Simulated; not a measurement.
Np V, configuration [Rn] 5f3. Method: Dirac Kohn-Sham, SOGGA, spin-unpolarised, spherical densities, finite nucleus; open shells are shared between the two j in proportion to 2j + 1; Fermi nuclear charge, rms radius 5.7436 fm; computed with a radial shooting solver on a logarithmic mesh with Libxc functionals.

Spin-orbit splittings of the eigenvalues, e(l+1/2) - e(l-1/2), with zeta = 2 splitting/(2l+1) and mean radii in bohr:

shell  occ.  splitting (eV)  zeta (eV)  <r> j=l-1/2  <r> j=l+1/2
2p        6            4036       2691      0.04495      0.05531
3p        6           932.6      621.7       0.1359       0.1546
3d       10           188.2      75.28       0.1332       0.1387
4p        6           244.6      163.1       0.3126       0.3494
4d       10           44.86      17.94       0.3457       0.3566
4f       14           11.80      3.372       0.3448       0.3502
5p        6           58.90      39.27       0.6784       0.7571
5d       10           8.816      3.526       0.8436       0.8711
5f        3           1.105     0.3158        1.263        1.289
6p        6           10.68      7.119        1.554        1.749

The calculation behind this took 0.18 s of wall time on one thread (processor not recorded).
